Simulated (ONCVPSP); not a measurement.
## Configuration tests for Pa (Z = 91) (ONCV)

```json
{
 "Element": "protactinium (Pa)",
 "Generator": "ONCVPSP 4.0.1",
 "Type": "optimised norm-conserving Vanderbilt (ONCV)",
 "Functional": "PBE",
 "Relativity": "scalar-relativistic",
 "Frozen core": "[Xe] 4f14 5d10",
 "Valence charge": "13",
 "Reference configuration": "5f2 6s2 6p6 6d1 7s1.5 (charge +0.5)",
 "Partial waves": "6s+7s: rc 2.80 bohr, ncon 4, nbas 7, qcut 4.3 1/bohr, 2 projectors; 6p: rc 2.65 bohr, ncon 3, nbas 7, qcut 4.1 1/bohr, 2 projectors, debl 2.6 Ha; 6d: rc 4.00 bohr, ncon 4, nbas 9, qcut 3.8 1/bohr, 2 projectors, debl 3.7 Ha; 5f: rc 2.00 bohr, ncon 3, nbas 8, qcut 8.6 1/bohr, 2 projectors, debl 1.8 Ha",
 "Local potential": "polynomial inside 1.90 bohr (lpopt 3, dvloc0 3 Ha)",
 "Core correction": "Teter function fitted to the true core (icmod 2), fcfact 0.65"
}
```

Energies are relative to the spin-unpolarised reference configuration 5f2 6s2 6p6 6d1 7s1.5; without spin polarisation the order of configurations can differ from experiment.

**Question.** Give the all-electron excitation energy and the error of the potential for: 5f2 6s2 6p6 6d1 7s2; 5f2 6s2 6p6 6d1 7s1; 5f2 6s2 6p6 6d1 7s0; 5f2 6s2 6p6 6d2 7s1.

**Answer.**

```json
{"valence configuration": "5f2 6s2 6p6 6d1 7s2", "charge": "0", "ΔE all-electron (eV)": "-2.674", "error AE − PS (meV)": "+1.4"}
{"valence configuration": "5f2 6s2 6p6 6d1 7s1", "charge": "+1", "ΔE all-electron (eV)": "3.915", "error AE − PS (meV)": "-2.4"}
{"valence configuration": "5f2 6s2 6p6 6d1 7s0", "charge": "+2", "ΔE all-electron (eV)": "15.740", "error AE − PS (meV)": "-12"}
{"valence configuration": "5f2 6s2 6p6 6d2 7s1", "charge": "0", "ΔE all-electron (eV)": "-0.814", "error AE − PS (meV)": "-6.2"}
```

Time and hardware: the ONCVPSP run behind this took 8.5 s on one thread (processor not recorded).
